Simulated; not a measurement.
Ideal-gas functions of AlBCl₂H₂O (`B[O][Al]([Cl])[Cl]`) at 298.15 K and 1 bar, from a frequency run at PBE0-D4/def2-TZVP.

Molar mass 126.72 g/mol, point group C2v (symmetry number 2), electronic degeneracy 1, moments of inertia 231.682, 243.411, 470.655 u Å². Harmonic wavenumbers (cm⁻¹, unscaled): 66, 75, 145, 147, 223, 224, 415, 632, 761, 1006, 1059, 1250, 1453, 2537, 2620.

Use S(trans) = R[1.5 ln M + 2.5 ln T − 1.1517]; rotational temperatures θ = 24.2544 K / I; S(rot) = R[ln(√π/σ · √(T³/θAθBθC)) + 1.5]; for each mode x = 1.438777 ν̃/T, S = R[x/(eˣ − 1) − ln(1 − e⁻ˣ)] and H = RT x/(eˣ − 1); 1 cm⁻¹ = 0.0119627 kJ/mol; R = 8.31446 J/(mol·K).

Task: By hand: the entropy, in J/(mol·K).

Result: Translation 169.2. Rotation: θ = 0.1047, 0.0996, 0.0515 K, giving 113.8. Vibration, mode by mode: 17.86, 16.81, 11.45, 11.34, 8.09, 8.06, 3.80, 1.66, 1.01, 0.38, 0.31, 0.14, 0.06, 0.00, 0.00, in all 81.0. Electronic 0.0. Sum 364.0 J/(mol·K).

Task: By hand: H − E and G − E in kJ/mol, counted from the electronic energy.

Result: Zero-point energy ½ × 12613 × 0.0119627 = 75.4; thermal vibration 11.9; translation, rotation and pV give 4 RT = 9.9. H − E = 97.2 kJ/mol, and G − E = 97.2 − 298.15 × 364.0/1000 = -11.3 kJ/mol.

Vibration gives 22 % of the entropy, 57.5 J/(mol·K) of it from the modes under 150 cm⁻¹: soft modes count most, and the harmonic formula is weakest for them. The sum counts one conformer and one mirror image; others add a mixing term.

Wall-clock times of runs on this molecule (7 atoms): PBE0-D4/def2-TZVP relaxation, 31 s; PBE0-D4/def2-TZVP vibrational analysis, 2.4 min. They ran on 2 threads of Arm Neoverse V1. The hosts were shared with other jobs. The program was a development build.
